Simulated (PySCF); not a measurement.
**Excitation energy of Po by level of theory**

Po [Xe] 4f14 5d10 6s2 6p4 (3P) → Po [Xe] 4f14 5d10 6s1 6p5 (3P), as a difference of total energies. All numbers are calculated (PySCF 2.14, the spin-free X2C one-electron Hamiltonian (Gaussian nucleus), in aug-cc-pwCVTZ-DK3). The calculations carry no spin-orbit coupling.

| method | excitation energy (eV) |
| --- | --- |
| UHF | 11.890 |
| PW91 | 11.286 |
| TPSS | 11.249 |

Spin-orbit coupling is strong in these open shells (close to jj coupling). The scalar numbers leave it out and a first-order estimate fails, so it can dominate the gap to the real levels.

The upper state lies above the first ionisation limit, where it may autoionise and the basis confines it.
